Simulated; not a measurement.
Reactions of C2H6SSi (`C=C[SiH2]S`).

Calculated with an electronic-structure code (gas phase, PBE0-D4/def2-TZVP geometries, no zero-point term in ΔE). CCSD(T)/CBS adds triple-zeta CCSD(T) − MP2 to the extrapolated MP2 energy (def2 sets, frozen cores). This one scheme is used for every species. DFT in def2-TZVPP. Elements past krypton have def2 core potentials. For Se, Sn outer-core shells are correlated without core-valence functions, which leaves a few kJ/mol of doubt a bond. Scalar relativity is left out up to krypton. One conformer a species, not always the lowest.

| reaction | PBE-D4 (kJ/mol) | CCSD(T)/CBS(def2) (kJ/mol) |
| --- | --- | --- |
| `C=C[SiH2]S` → `SC1C[SiH2]1` | 125 | 143 |
| `C=C[SiH2]S` + `[CH3][Al]([OH])[SiH2]F` → `C=C[SiH2][SiH2]F` + `[CH3][Al]([OH])[SH]` | -53 | -57 |
| `C=C[SiH2]S` + `FBB(F)F` → `FB[SiH2]S` + `C=CB(F)F` | -28 | -22 |
| `C=C[SiH2]S` + `BNC` → `BN(C)[SiH2]S` + `C=C` | -22 | -33 |
| `C=C[SiH2]S` → `CC([SiH3])=S` | 88 | 97 |
| `C=C[SiH2]S` + `O=NO` → `O[SiH2]S` + `C=CN=O` | -108 | -144 |
| `C=C[SiH2]S` + `N[CH2][SnH3]` → `C=C[SiH2][SnH3]` + `NCS` | 43 | 54 |
| `C=C[SiH2]S` + `O[SiH3]` → `C=C[SiH2]O[SiH3]` + H₂S | -35 | -51 |
| `C=C[SiH2]S` + `[SiH3]CC[SeH]` → `S[SiH2]C[SeH]` + `C=CC[SiH3]` | -8 | -6 |
| `C=C[SiH2]S` + `BO` → `BO[SiH2]S` + `C=C` | -71 | -85 |

Largest T1 diagnostic: 0.020, for `O=NO`.

Wall-clock times of runs on species here (3 to 13 atoms): PBE-D4/def2-TZVPP single point (26 runs), 0.2 to 6 s each; PBE0-D4/def2-TZVP vibrational analysis (22 runs), 2.9 s to 3.8 min each. They ran on 2 to 4 threads of various AMD EPYC, Arm Neoverse and Intel Xeon processors (where recorded). Some hosts were shared, so the times are rough. The program was a development build.
